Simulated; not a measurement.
BeCl2, triplet, geometry from GFN2-xTB (such geometries of metal compounds can be far from the true shape) (a higher spin typed on purpose: for a closed-shell molecule this is an excited state).

The program was given this input:
Input:
```yaml
crystal:
  periodic: [false, false, false]
  atoms:
    - {symbol: Be, position_ang: [0.85852233, -0.70764012, 0.71422992]}
    - {symbol: Cl, position_ang: [0.82809637, 0.31174954, -0.97443787]}
    - {symbol: Cl, position_ang: [-1.03010162, -0.14524598, 0.80638377]}
basis:
  gaussian:
    orbitals: def2-SVP
hamiltonian:
  xc: r2scan
magnetization: {spin_polarized: true, initial_magnetization: 2}
```

Q: Estimate the number of basis functions that the program with R2SCAN/def2-SVP returns for this input.

A: 45

Q: What is the computed <S^2> (R2SCAN/def2-SVP)?

A: 2.003

Q: What is the computed total energy (R2SCAN/def2-SVP)?

A: -934.747356 Ha
